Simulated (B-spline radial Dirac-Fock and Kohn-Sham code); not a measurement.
**Neutral francium: differential elastic cross section for electrons at 14.6 keV**

Level of theory: relativistic (Dirac) partial waves in the static field of the Dirac-Fock atom with Furness-McCarthy exchange, without polarisation or absorption potentials; a radial atomic solver.

```csv
θ (°),dσ/dΩ (a₀²/sr),Sherman function
5,19.2,0.000
10,2.51,0.002
15,0.755,0.004
20,0.319,0.002
25,0.171,-0.005
30,0.103,-0.016
35,0.0671,-0.026
40,0.0460,-0.028
45,0.0329,-0.016
50,0.0243,0.009
55,0.0184,0.045
60,0.0142,0.089
65,0.0112,0.131
70,0.00895,0.164
75,0.00729,0.179
80,0.00607,0.168
85,0.00519,0.127
90,0.00457,0.057
95,0.00418,-0.034
100,0.00397,-0.130
105,0.00391,-0.218
110,0.00397,-0.284
115,0.00413,-0.325
120,0.00437,-0.342
125,0.00466,-0.339
130,0.00498,-0.322
135,0.00533,-0.297
140,0.00567,-0.266
145,0.00600,-0.233
150,0.00631,-0.198
155,0.00659,-0.164
160,0.00683,-0.130
165,0.00702,-0.097
170,0.00716,-0.064
175,0.00724,-0.032
```

The total elastic cross section is 3.30 a₀², the first transport cross section 0.107 a₀² and the second, weighted with (3/2) sin²θ, 0.177 a₀². The mean deflection is ⟨1 − cos θ⟩ = 0.0325, and 0.93 % of the collisions scatter beyond 90°.

On this grid of angles the cross section has a minimum near 105°.

Phase shifts modulo π (rad) for κ = −1 to −5: 0.621, -1.096, 0.890, 0.063, -0.531.

Values without a named source are computed, but for edge energies of neutral atoms, which are taken from tables.
